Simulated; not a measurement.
Sg I, 106 electrons, occupied as [Rn] 5f14 6d4 7s2 (the NIST ground configuration).

Calculated with a radial shooting solver on a logarithmic mesh with Libxc functionals: non-relativistic Kohn-Sham, LDA (Slater exchange, Perdew-Wang correlation), spin-unpolarised, spherical densities, point nucleus; relativity is left out, which matters for an element this heavy.

Energy parts (hartree):
part                       energy
total                 -35917.9032
kinetic                35909.3747
electron-nucleus      -85221.9559
Hartree                13932.4621
exchange-correlation    -537.7842

Orbitals (lengths in bohr, moments of r in powers of bohr; <r^-3> diverges for s and p1/2):
orbital  occ.  eigenvalue (hartree)  <r^-3>
1s          2             -4951.824       -
2s          2             -883.9746       -
2p          6             -859.5029   43770
3s          2             -233.3830       -
3p          6             -220.9831   10210
3d         10             -197.7304    1889
4s          2             -63.39584       -
4p          6             -57.37781    2824
4d         10             -46.05701   489.1
4f         14             -30.13529   135.8
5s          2             -14.44758       -
5p          6             -11.89963   761.3
5d         10              -7.31019   115.1
5f         14              -1.63951   21.44
6s          2              -2.08108       -
6p          6              -1.32479   123.3
6d          4              -0.24043   9.304
7s          2              -0.16634       -

The highest occupied level is 7s at -4.526 eV. The density falls to 0.001 e/bohr^3 at r = 5.11 bohr. For comparison, the ionisation energy in NIST's Atomic Spectra Database is 7.8 eV (semi-empirical). In exact Kohn-Sham theory the highest level is minus the ionisation energy, but local and semilocal functionals leave it too shallow, through self-interaction and a potential that decays too fast; potentials with the right tail come closer.

Beside tabulated values, note that spin-unpolarised runs miss the spin-polarisation part of the exchange energy of open shells.

Run time: the calculation behind this needed 0.14 s of wall time on one thread (processor not recorded).
